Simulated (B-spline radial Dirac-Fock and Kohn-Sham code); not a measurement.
# Two-hole binding energies of Cf³⁸⁺

System: the Cf³⁸⁺ ion, configuration [Kr] 4d10 4f14.

The computed values come from a radial atomic solver: Dirac-Fock (average of configuration) total-energy differences with a finite nucleus, the Breit interaction including its frequency dependence, and self-energy and vacuum-polarisation corrections. U is the two-hole binding energy less the two single-hole energies, the effective repulsion of the holes after relaxation. Each two-hole energy is an average over J within one jj subconfiguration.

```csv
holes,E(a) (eV),E(b) (eV),E(ab) (eV),U (eV)
1s⁻²,136286.8,136286.8,?,?
1s⁻¹ 3d5/2⁻¹,136286.8,5535.1,142005.7,183.9
2s⁻²,27342.3,27342.3,55084.4,399.9
2p3/2⁻²,21227.8,21227.8,42832.8,377.1
2s⁻¹ 3p1/2⁻¹,27342.3,7641.0,35178.3,195.0
2s⁻¹ 3d3/2⁻¹,27342.3,5773.9,33305.8,189.6
2p1/2⁻¹ 3d3/2⁻¹,26436.4,5773.9,32399.8,189.5
2p1/2⁻¹ 3d5/2⁻¹,26436.4,5535.1,32155.6,184.1
3p3/2⁻²,6405.6,6405.6,12938.9,127.7
3d5/2⁻²,5535.1,5535.1,11213.6,143.5
4d3/2⁻²,2214.3,2214.3,4497.5,69.0
4d5/2⁻²,2151.1,2151.1,4369.9,67.6
4f5/2⁻²,1761.1,1761.1,3594.1,71.8
4f7/2⁻²,1743.9,1743.9,3559.3,71.5
```

Q: Give the missing two-hole energy and U.

A: E(ab) = 274909.5 eV and U = 2335.9 eV.
